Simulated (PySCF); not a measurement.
Isomers of C6H8O3.

All values: PBE0/pcSseg-1 (PySCF) at GFN2-xTB geometries, gas phase, one conformer each.

(1) Rank by the highest IAO charge on any atom, highest value first.
A. `[CH2:1]=[CH:2][O:3]/[CH:4]=[CH:5]\[C:6](=[O:7])[O:8][CH3:9]` with C1–C2–O3–C4 180°, C2–O3–C4–C5 180°, C4–C5–C6–O7 0°, C5–C6–O8–C9 180°
B. `[CH2:1]=[C:2]([O:3][CH2:4][CH3:5])[C:6](=[O:7])[CH:8]=[O:9]` with C1–C2–O3–C4 3°, C2–O3–C4–C5 178°, C1–C2–C6–O7 9°, C2–C6–C8–O9 86°
C. `[O:1]=[CH:2][O:3][C:4]1=[CH:5][O:6][CH2:7][CH2:8][CH2:9]1` with O1–C2–O3–C4 1°, C2–O3–C4–C5 -5°, C4–C5–O6–C7 -9°, C5–O6–C7–C8 41°, O6–C7–C8–C9 -61°, C7–C8–C9–C4 47°
D. `[CH2:1]=[CH:2][C@@H:3]1[O:4][CH2:5][C@@H:6]1[C:7](=[O:8])[OH:9]` with C1–C2–C3–O4 3°, C5–C6–C7–O8 -6°, C6–C7–O9–H 179°

(2) Rank by HOMO energy, lowest first.
A. `[O:1]=[CH:2][O:3][C@@H:4]1[CH2:5][CH2:6][CH2:7][C:8]1=[O:9]` with O1–C2–O3–C4 2°, C2–O3–C4–C5 -129°, O3–C4–C5–C6 -154°, C4–C5–C6–C7 39°, C5–C6–C7–C8 -29°, C6–C7–C8–O9 -172°
B. `[CH2:1]=[CH:2][O:3]/[CH:4]=[C:5](\[CH3:6])[O:7][CH:8]=[O:9]` with C1–C2–O3–C4 -179°, C2–O3–C4–C5 -179°, C4–C5–O7–C8 2°, C5–O7–C8–O9 0°
C. `[O:1]=[CH:2][O:3][C@@H:4]1[CH2:5][CH2:6][C@H:7]2[O:8][C@@H:9]12` with O1–C2–O3–C4 0°, C2–O3–C4–C5 -120°, O3–C4–C5–C6 -88°, C4–C5–C6–C7 -28°, C5–C6–C7–O8 -45°, C6–C7–O8–C9 98°
D. `[CH2:1]=[CH:2][O:3]/[CH:4]=[CH:5]\[C:6](=[O:7])[O:8][CH3:9]` with C1–C2–O3–C4 180°, C2–O3–C4–C5 180°, C4–C5–C6–O7 0°, C5–C6–O8–C9 180°
E. `[CH2:1]=[C:2]([O:3][CH2:4][CH3:5])[C:6](=[O:7])[CH:8]=[O:9]` with C1–C2–O3–C4 3°, C2–O3–C4–C5 178°, C1–C2–C6–O7 9°, C2–C6–C8–O9 86°
F. `[CH2:1]=[C:2]1[C@@H:3]([C:4](=[O:5])[OH:6])[C@H:7]1[O:8][CH3:9]` with C2–C3–C4–O5 23°, C3–C4–O6–H 179°, C3–C7–O8–C9 -80°

(3) Rank by the highest Hirshfeld charge on any atom, highest value first.
A. `[CH2:1]=[C:2]([O:3][CH2:4][CH3:5])[C:6](=[O:7])[CH:8]=[O:9]` with C1–C2–O3–C4 3°, C2–O3–C4–C5 178°, C1–C2–C6–O7 9°, C2–C6–C8–O9 86°
B. `[CH2:1]=[CH:2][O:3]/[CH:4]=[CH:5]\[C:6](=[O:7])[O:8][CH3:9]` with C1–C2–O3–C4 180°, C2–O3–C4–C5 180°, C4–C5–C6–O7 0°, C5–C6–O8–C9 180°
C. `[CH2:1]=[C:2]1[C@@H:3]([C:4](=[O:5])[OH:6])[C@H:7]1[O:8][CH3:9]` with C2–C3–C4–O5 23°, C3–C4–O6–H 179°, C3–C7–O8–C9 -80°
D. `[CH2:1]=[CH:2][O:3]/[CH:4]=[C:5](\[CH3:6])[O:7][CH:8]=[O:9]` with C1–C2–O3–C4 -179°, C2–O3–C4–C5 -179°, C4–C5–O7–C8 2°, C5–O7–C8–O9 0°

## Answers

(1) D (+0.532 e), A (+0.505 e), C (+0.400 e), B (+0.332 e).

(2) C (-7.94 eV), F (-7.52 eV), A (-7.38 eV), E (-7.17 eV), D (-6.80 eV), B (-6.26 eV).

(3) C (+0.205 e), B (+0.190 e), D (+0.179 e), A (+0.152 e).

All values together:

| SMILES | μ (D) | HOMO (eV) | LUMO (eV) | lowest IAO charge (e) | highest IAO charge (e) | lowest Hirshfeld charge (e) | highest Hirshfeld charge (e) |
| --- | --- | --- | --- | --- | --- | --- | --- |
| C=C1[C@@H](C(=O)O)[C@H]1OC | 2.36 | -7.52 | -0.44 | -0.492 (O) | +0.526 (C) | -0.274 (O) | +0.205 (C) |
| O=COC1=COCCC1 | 3.48 | -6.36 | -0.17 | -0.444 (O) | +0.400 (C) | -0.237 (O) | +0.175 (C) |
| C=C(OCC)C(=O)C=O | 4.47 | -7.17 | -2.08 | -0.423 (C) | +0.332 (C) | -0.207 (O) | +0.152 (C) |
| C=C[C@@H]1OC[C@@H]1C(=O)O | 2.49 | -7.46 | -0.09 | -0.484 (O) | +0.532 (C) | -0.261 (O) | +0.211 (C) |
| CC1=C[C@@H](OC=O)OC1 | 4.21 | -7.46 | -0.16 | -0.451 (O) | +0.405 (C) | -0.257 (O) | +0.175 (C) |
| C=CO/C=C\C(=O)OC | 2.46 | -6.80 | -1.01 | -0.469 (O) | +0.505 (C) | -0.269 (O) | +0.190 (C) |
| CCO[C@H]1C=COC1=O | 2.87 | -7.38 | -1.05 | -0.423 (C) | +0.509 (C) | -0.234 (O) | +0.213 (C) |
| C=CO/C=C(\C)OC=O | 1.06 | -6.26 | -0.41 | -0.445 (O) | +0.401 (C) | -0.236 (O) | +0.179 (C) |
| O=CO[C@@H]1CC[C@H]2O[C@@H]12 | 2.89 | -7.94 | 0.12 | -0.445 (O) | +0.401 (C) | -0.253 (O) | +0.177 (C) |
| C[C@@H]1OCC=C1C(=O)O | 0.43 | -7.14 | -1.50 | -0.484 (O) | +0.521 (C) | -0.277 (O) | +0.205 (C) |
| O=CO[C@@H]1CCCC1=O | 4.05 | -7.38 | -0.98 | -0.444 (O) | +0.406 (C) | -0.250 (O) | +0.180 (C) |

Conformers: `[CH2:1]=[C:2]1[C@@H:3]([C:4](=[O:5])[OH:6])[C@H:7]1[O:8][CH3:9]` with C2–C3–C4–O5 23°, C3–C4–O6–H 179°, C3–C7–O8–C9 -80°; `[O:1]=[CH:2][O:3][C:4]1=[CH:5][O:6][CH2:7][CH2:8][CH2:9]1` with O1–C2–O3–C4 1°, C2–O3–C4–C5 -5°, C4–C5–O6–C7 -9°, C5–O6–C7–C8 41°, O6–C7–C8–C9 -61°, C7–C8–C9–C4 47°; `[CH2:1]=[C:2]([O:3][CH2:4][CH3:5])[C:6](=[O:7])[CH:8]=[O:9]` with C1–C2–O3–C4 3°, C2–O3–C4–C5 178°, C1–C2–C6–O7 9°, C2–C6–C8–O9 86°; `[CH2:1]=[CH:2][C@@H:3]1[O:4][CH2:5][C@@H:6]1[C:7](=[O:8])[OH:9]` with C1–C2–C3–O4 3°, C5–C6–C7–O8 -6°, C6–C7–O9–H 179°; `[CH3:1][C:2]1=[CH:3][C@@H:4]([O:5][CH:6]=[O:7])[O:8][CH2:9]1` with C3–C4–O5–C6 -132°, C4–O5–C6–O7 4°, C2–C3–C4–O5 -107°, C3–C4–O8–C9 -15°, C4–O8–C9–C2 14°, C1–C2–C9–O8 173°; `[CH2:1]=[CH:2][O:3]/[CH:4]=[CH:5]\[C:6](=[O:7])[O:8][CH3:9]` with C1–C2–O3–C4 180°, C2–O3–C4–C5 180°, C4–C5–C6–O7 0°, C5–C6–O8–C9 180°; `[CH3:1][CH2:2][O:3][C@H:4]1[CH:5]=[CH:6][O:7][C:8]1=[O:9]` with C1–C2–O3–C4 -178°, C2–O3–C4–C5 173°; `[CH2:1]=[CH:2][O:3]/[CH:4]=[C:5](\[CH3:6])[O:7][CH:8]=[O:9]` with C1–C2–O3–C4 -179°, C2–O3–C4–C5 -179°, C4–C5–O7–C8 2°, C5–O7–C8–O9 0°; `[O:1]=[CH:2][O:3][C@@H:4]1[CH2:5][CH2:6][C@H:7]2[O:8][C@@H:9]12` with O1–C2–O3–C4 0°, C2–O3–C4–C5 -120°, O3–C4–C5–C6 -88°, C4–C5–C6–C7 -28°, C5–C6–C7–O8 -45°, C6–C7–O8–C9 98°; `[CH3:1][C@@H:2]1[O:3][CH2:4][CH:5]=[C:6]1[C:7](=[O:8])[OH:9]` with C5–C6–C7–O8 -2°, C6–C7–O9–H -179°; `[O:1]=[CH:2][O:3][C@@H:4]1[CH2:5][CH2:6][CH2:7][C:8]1=[O:9]` with O1–C2–O3–C4 2°, C2–O3–C4–C5 -129°, O3–C4–C5–C6 -154°, C4–C5–C6–C7 39°, C5–C6–C7–C8 -29°, C6–C7–C8–O9 -172°.

Timing: 11 timed runs behind this (PBE0/pcSseg-1 NMR shielding; inputs of 17 atoms) took 15 to 93 s of wall time each (median 38 s), on one thread of various Arm Neoverse and Intel Xeon processors (where recorded). Some hosts were shared with other jobs, which can slow a run.
